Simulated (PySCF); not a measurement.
One of the candidates below gave these computed data.

All candidates are CH10OSi3.

* UV, first state: lowest singlet excitation: 7.01 eV (177 nm, f = 0.001) [TDDFT PBE0/def2-SVPD]
* Rotational structure: rotational constants A, B, C: 12.776, 0.730, 0.711 GHz [PBE0-D3(BJ)/def2-SVP]
* Dipole: 0.50 D [PBE0/def2-SVPD]
* UV, strongest line: among the 6 lowest singlet transitions: S5 at 7.88 eV (157 nm, f = 0.036) [TDDFT PBE0/def2-SVPD]
* Polarisability: 97.7 au [PBE0/def2-SVPD]

Electronic properties: PySCF, gas phase, density fitting. Levels stand in brackets. Geometry: PBE0-D3(BJ)/def2-SVP, one conformer, isolated molecule.

Problem. Which candidate is it?
A. `C[SiH2]O[SiH2][SiH3]`
B. `[SiH3]C[SiH2]O[SiH3]`
C. `C[SiH2][SiH2]O[SiH3]`

Solution. B. It is `[SiH3]C[SiH2]O[SiH3]`. Numbering: `[SiH3:1][CH2:2][SiH2:3][O:4][SiH3:5]`. Its formula, CH10OSi3, gives 0 degrees of unsaturation, so no ring and no π bond. By its constants the optimised geometry is an asymmetric top.

The others, at the same levels:
- `C[SiH2]O[SiH2][SiH3]` fails: its computed lowest singlet excitation is 6.13 eV (202 nm, f = 0.009) (against 7.01 eV), strongest line among the 6 lowest singlet transitions is S5 at 7.43 eV (167 nm, f = 0.255) (against S5 at 7.88 eV) and static isotropic polarisability is 100.2 au (against 97.7 au).
- `C[SiH2][SiH2]O[SiH3]` fails: its computed lowest singlet excitation is 5.82 eV (213 nm, f = 0.013) (against 7.01 eV), strongest line among the 6 lowest singlet transitions is S6 at 7.48 eV (166 nm, f = 0.082) (against S5 at 7.88 eV) and static isotropic polarisability is 100.3 au (against 97.7 au).

Each candidate is one conformer, not necessarily the lowest. Dipoles, sizes and rotational constants follow the conformer. The torsions of the flexible species, by atom-mapped SMILES:
- `[SiH3:1][CH2:2][SiH2:3][O:4][SiH3:5]`: Si1–C2–Si3–O4 176°, C2–Si3–O4–Si5 174°
- `[CH3:1][SiH2:2][O:3][SiH2:4][SiH3:5]`: C1–Si2–O3–Si4 67°, Si2–O3–Si4–Si5 67°
- `[CH3:1][SiH2:2][SiH2:3][O:4][SiH3:5]`: C1–Si2–Si3–O4 -179°, Si2–Si3–O4–Si5 -50°

Wall time of the runs with 15 atoms in the input: TDDFT PBE0/def2-SVPD (3 runs), 27 to 60 s each; PBE0-D3(BJ)/def2-SVP geometry optimisation, 85 s. They ran on one thread of Arm Neoverse N1 or Arm Neoverse V2 (where recorded). The times give a sense of scale, and aren't a controlled comparison. Some hosts were shared, so the times are rough.
